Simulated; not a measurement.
System: C4H7O, net charge 0, doublet state. It need not be the lowest isomer of its formula. 
Structure (B3LYP-D3(BJ)/def2-TZVP minimum search):
```xyz
12

C     -2.1324    -0.2567    -0.0089
C     -0.8336     0.2921    -0.6231
C      0.3179    -0.6146    -0.4117
C      1.4949    -0.2370     0.2967
O      1.6679     0.8773     0.7952
H     -2.3837    -1.2361    -0.4206
H     -2.9630     0.4198    -0.2140
H     -2.0355    -0.3586     1.0726
H     -0.5978     1.2718    -0.2078
H     -0.9868     0.4204    -1.7022
H      0.2638    -1.6290    -0.7956
H      2.2785    -1.0100     0.3881
```
Charge 0, spin multiplicity 2.

Property: atomisation energy (electronic, to ground-state atoms), in eV. Valence correlation only, unless marked. UHF or UKS for open shells. Spin-orbit coupling is left out. No relativistic terms. The coupled-cluster limit lacks core correlation, which all-electron functionals hold. Basis-set limits of correlation are two-point, X^-3; Hartree-Fock from the larger set. [CCSD(T)-MP2]/basis is that difference in the basis named.

```csv
level,program,atomisation energy (eV),minus last row
HF/6-31G*,unnamed code,37.57,-13.03
BLYP-D4/def2-TZVPD,unnamed code + dftd4,50.87,0.27
revPBE-D3(BJ)/def2-TZVPD,unnamed code + dftd3,50.84,0.24
PBE0/def2-TZVP,unnamed code,51.03,0.43
BHLYP-D3(BJ)/def2-TZVPD,unnamed code + dftd3,49.34,-1.26
BHLYP-D4/def2-TZVPD,unnamed code + dftd4,49.28,-1.32
CAM-B3LYP-D4/def2-TZVPD,unnamed code + dftd4,51.01,0.41
wB97X-V/def2-TZVPD,unnamed code,50.76,0.16
B2GP-PLYP-D3(BJ)/def2-TZVPD,unnamed code + dftd3,50.10,-0.50
B2PLYP/def2-TZVPD,unnamed code,50.16,-0.44
MP2/STO-3G,unnamed code,49.26,-1.34
MP2/6-31G,unnamed code,43.41,-7.19
RI-MP2/cc-pVQZ,unnamed code,50.58,-0.02
SCS-MP2/6-31G,unnamed code,43.34,-7.26
"RI-MP2/CBS(cc-pVTZ,cc-pVQZ)+[CCSD(T)-MP2]/cc-pVTZ",unnamed code,50.60,0.00
```

The UHF reference is spin-contaminated (<S^2> 0.16 over the pure value in the largest basis).
